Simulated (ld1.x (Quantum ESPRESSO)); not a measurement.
## Varying the TM potential for fermium (Fm)

Base potential:

| Quantity | Value |
| --- | --- |
| Element | fermium |
| Generator | ld1.x (Quantum ESPRESSO) 7.5 |
| Type | norm-conserving Troullier–Martins (Kleinman–Bylander form) |
| Functional | PBE |
| Relativity | scalar-relativistic |
| Frozen core | [Xe] 4f14 5d10 5f11 |
| Valence charge | 11 |
| Reference configuration | 6s2 6p6 6d0 7s0 7p0 (charge +3) |
| Partial waves | 6s (bound): rc 1.45 bohr; 6p (bound): rc 2.75 bohr; 6d (bound, empty): rc 2.65 bohr |
| Local potential | all-electron potential smoothed inside 1.95 bohr (lloc = -1) |
| Core correction | Bessel-smoothed model core, default radius (core density twice the valence density) |

Cutoffs, loose and tight: the cutoffs (Ry, on a coarse ladder) from which the occupation-weighted sum of valence levels, in a spherical-Bessel basis at the reference potential, stays within 10 and 1 mRy of its value at 400 Ry. They do not see the model core or the augmentation charge, which bear on the density cutoff. Test errors are all-electron minus pseudo excitation energies from the reference, over the configurations 6s2 6p6 6d1 7s2 7p0; 6s2 6p6 6d1 7s1 7p0; 6s2 6p6 6d1 7s0 7p0; 6s2 6p6 6d1 7s1 7p1; 6s2 6p5 6d1 7s2 7p0; 6s1 6p6 6d1 7s2 7p0; 6s2 6p6 6d2 7s1 7p0. A dash means not determined; rows that change the core or the reference have their own tests.

The default core radius of the base comes out at 1.14 bohr.

On the changes marked as counting shells twice: ld1.x takes every shell without a wave as core, so the model core holds the marked electrons as well and exchange and correlation see them twice. This cancels in the reference configuration, but the file is broken for other ones, and its errors say nothing about a proper core correction.

| change | outcome | cutoff, loose | cutoff, tight | bound ghosts | largest test error (meV) |
| --- | --- | --- | --- | --- | --- |
| base | generated | 70 Ry | 120 Ry | none | -1048 |
| local potential all-electron potential smoothed inside 2.75 bohr (lloc = -1) | generated | 70 Ry | 120 Ry | none | +817 |
| local potential all-electron potential smoothed inside 2.78 bohr (lloc = -1) | generated | 70 Ry | 120 Ry | none | +817 |
| reference 6s2 6p6 6d1 7s1.5 7p0 (7s counted twice) | generated, misses its reference levels by 0.23 eV | 70 Ry | 140 Ry | none | -544 |
| fully relativistic | generated | 70 Ry | 120 Ry | none | -971 |
| wave 6p (bound): rc 2.75 bohr becomes 6p (bound): rc 2.90 bohr | generated | 70 Ry | 120 Ry | none | -1044 |
| core correction Bessel-smoothed model core inside 0.56 bohr | generated | 70 Ry | 120 Ry | none | -1048 |
| functional BLYP | generated | 70 Ry | 120 Ry | none | -1072 |

Task: What comes out with this change to the base: core [Xe] 4f14 5d10, valence charge 22; reference 5f12 6s2 6p6 6d0 7s2 7p0; waves now 6s (bound): rc 1.20 bohr; 6p (bound): rc 1.55 bohr; 6d (bound): rc 2.70 bohr; 5f (bound): rc 0.95 bohr; local potential all-electron potential smoothed inside 1.90 bohr (lloc = -1); core correction none?

Result: outcome: generated; cutoff, loose: 230 Ry; cutoff, tight: over 300 Ry; bound ghosts: none; largest test error (meV): +714.

Task: What comes out with this change to the base: all radii but the core radius scaled by about 0.95 (s 1.38, p 2.60, d 2.52 bohr); local potential all-electron potential smoothed inside 1.84 bohr (lloc = -1)?

Result: outcome: generated; cutoff, loose: 70 Ry; cutoff, tight: 140 Ry; bound ghosts: none; largest test error (meV): -738.

Task: What comes out with this change to the base: wave 6s (bound): rc 1.45 bohr becomes 6s (bound): rc 1.82 bohr?

Result: outcome: generated; cutoff, loose: 45 Ry; cutoff, tight: 60 Ry; bound ghosts: none; largest test error (meV): -842.

Timing: 11 timed runs behind this took 2.7 to 4.4 s of wall time each (median 2.9 s), on one thread (processor not recorded).
